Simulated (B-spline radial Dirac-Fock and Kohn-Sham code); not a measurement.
**Two-hole binding energies of Db**

System: neutral dubnium, configuration [Rn] 5f14 6d2 7s2 7p1 (an excited configuration).

Input of the calculation (task.json; shells as n, l, electrons):

```json
{"items": [{
  "Z": 105,
  "q": 0,
  "cfg": [[1, 0, 2], [2, 0, 2], [2, 1, 6], [3, 0, 2], [3, 1, 6], [3, 2, 10], [4, 0, 2], [4, 1, 6], [4, 2, 10], [4, 3, 14], [5, 0, 2], [5, 1, 6], [5, 2, 10], [5, 3, 14], [6, 0, 2], [6, 1, 6], [6, 2, 2], [7, 0, 2], [7, 1, 1]],
  "A": 268,
  "rrms": 5.9599,
  "do": ["binding", "quiet", "double"]
}]}
```

Run with: `python xray_run.py task.json out`

The computed values come from a radial finite-basis atomic code: Dirac-Fock (average of configuration) total-energy differences with a finite nucleus, the Breit interaction including its frequency dependence, and self-energy and vacuum-polarisation corrections. U is the two-hole binding energy less the two single-hole energies, the effective repulsion of the holes after relaxation. Each two-hole energy is an average over J within one jj subconfiguration.

| holes | E(a) (eV) | E(b) (eV) | E(ab) (eV) | U (eV) |
| --- | --- | --- | --- | --- |
| 1s⁻¹ 2p1/2⁻¹ | 160733.7 | 30875.7 | 192457.1 | 847.7 |
| 2s⁻² | 31894.3 | 31894.3 | 64200.2 | 411.7 |
| 2p1/2⁻¹ 3p3/2⁻¹ | 30875.7 | 6203.0 | 37232.1 | 153.5 |
| 2s⁻¹ 3d5/2⁻¹ | 31894.3 | 5162.8 | 37209.5 | 152.5 |
| 2p3/2⁻¹ 3p1/2⁻¹ | 23400.0 | 7996.6 | 31570.4 | 173.8 |
| 2p3/2⁻¹ 3d5/2⁻¹ | 23400.0 | 5162.8 | 28711.9 | 149.2 |
| 3p1/2⁻¹ 3p3/2⁻¹ | 7996.6 | 6203.0 | 14304.6 | 105.0 |
| 3d3/2⁻¹ 3d5/2⁻¹ | 5489.7 | 5162.8 | 10770.8 | 118.3 |
| 4f5/2⁻¹ 4f7/2⁻¹ | 759.9 | 736.0 | ? | ? |
| 5p1/2⁻² | 487.1 | 487.1 | 998.8 | 24.5 |
| 5p1/2⁻¹ 5p3/2⁻¹ | 487.1 | 354.2 | 862.3 | 21.0 |
| 5p3/2⁻² | 354.2 | 354.2 | 729.0 | 20.6 |
| 5d3/2⁻¹ 5d5/2⁻¹ | 213.8 | 194.1 | 427.6 | 19.6 |
| 5d5/2⁻² | 194.1 | 194.1 | 407.3 | 19.1 |

**Question.** Give the missing two-hole energy and U.

**Answer.** E(ab) = 1539.9 eV and U = 44.0 eV.
